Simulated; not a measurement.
Th XXXIII, 58 electrons, occupied as [Xe] 4f1 5d1 6s2 (not the ground configuration). Calculated with a radial shooting solver on a logarithmic mesh with Libxc functionals: Dirac Kohn-Sham, PBE, spin-unpolarised, spherical densities, finite nucleus; open shells are shared between the two j in proportion to 2j + 1; Fermi nuclear charge, rms radius 5.7848 fm.

Radial electron density D(r) = 4 pi r^2 rho(r):

r (bohr),D(r) (e/bohr)
0.0006368,10.97
0.0008358,16.04
0.001097,23.15
0.00144,32.88
0.00189,45.75
0.002481,62.04
0.003256,81.35
0.004274,102.2
0.00561,121.4
0.007364,134.8
0.009666,138.3
0.01269,132.0
0.01665,123.3
0.02186,125.6
0.02869,146.1
0.03766,170.6
0.04904,171.3
0.06437,148.3
0.08449,144.1
0.1109,165.3
0.1456,143.3
0.1911,86.62
0.2508,82.70
0.3292,81.83
0.4321,46.51
0.5672,30.48
0.7444,17.01
0.9771,6.608
1.283,1.630
1.684,0.1014
2.21,0.0008695

D(r) has 4 maxima, at r = 0.00921, 0.0431, 0.117, 0.290 bohr, and minima at 0.0185, 0.0761, 0.219 bohr, inside which lie 2.05, 10.94, 29.10 electrons.

Timing: the run behind this took 0.17 s on one thread (processor not recorded).
